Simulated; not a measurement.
Trend from Tl to U: ionisation energy by Delta-SCF between NIST ground configurations, and size. Method: Dirac Kohn-Sham, BLYP, spin-unpolarised, spherical densities, finite nucleus; open shells are shared between the two j in proportion to 2j + 1; Fermi nuclear charge, rms radius of each element as measured or else 0.836 A^(1/3) + 0.57 fm; computed with a radial shooting solver on a logarithmic mesh with Libxc functionals.

species     configuration  configuration of the ion  IE (eV)  NIST (eV)       kind  -e(HOMO) (eV)  outermost  <r> outermost (bohr)  r at 0.001 e/bohr^3 (bohr)
Tl               [Hg] 6p1                      [Hg]    5.295      6.108       exp.  2.094 (6p3/2)      6p3/2                  4.06                        4.59
Pb               [Hg] 6p2                  [Hg] 6p1    6.662      7.417       exp.  3.052 (6p3/2)      6p3/2                  3.56                        4.76
Bi               [Hg] 6p3                  [Hg] 6p2    7.974      7.286       exp.  3.963 (6p3/2)      6p3/2                  3.22                        4.80
Po               [Hg] 6p4                  [Hg] 6p3    9.265      8.418       exp.  4.854 (6p3/2)      6p3/2                  2.97                        4.76
At               [Hg] 6p5                  [Hg] 6p4   10.551      9.318       exp.  5.739 (6p3/2)      6p3/2                  2.77                        4.69
Rn                   [Rn]                  [Hg] 6p5   11.842     10.749       exp.  6.623 (6p3/2)      6p3/2                  2.61                        4.61
Fr               [Rn] 7s1                      [Rn]    4.046      4.073       exp.  2.114 (7s1/2)      7s1/2                  5.48                        4.93
Ra               [Rn] 7s2                  [Rn] 7s1    5.355      5.278       exp.  3.131 (7s1/2)      7s1/2                  4.74                        5.50
Ac           [Rn] 6d1 7s2                  [Rn] 7s2    4.939      5.380       exp.  1.927 (6d5/2)      7s1/2                  4.36                        5.55
Th           [Rn] 6d2 7s2              [Rn] 6d1 7s2    5.998      6.307       exp.  2.690 (6d5/2)      7s1/2                  4.09                        5.48
Pa       [Rn] 5f2 6d1 7s2              [Rn] 5f2 7s2    5.227        5.9  semi-emp.  1.731 (5f7/2)      7s1/2                  4.15                        5.43
U        [Rn] 5f3 6d1 7s2              [Rn] 5f3 7s2    5.255      6.194       exp.  1.992 (6d5/2)      7s1/2                  4.08                        5.38

Reference values: NIST Atomic Spectra Database (exp. = measured, semi-emp. = semi-empirical, theory = theoretical value adopted there). Spin polarisation and multiplet splitting are left out, so open shells lie too high by an amount that depends on their filling. Sharing an open shell by 2j + 1 raises it above the true ground level by a part of the spin-orbit splitting, which enters the differences from NIST.

Beside tabulated values, note that spin-unpolarised runs miss the spin-polarisation part of the exchange energy of open shells.

Timing: 24 timed runs behind this needed 0.15 to 0.21 s of wall time each (median 0.18 s), on one thread (processor not recorded).
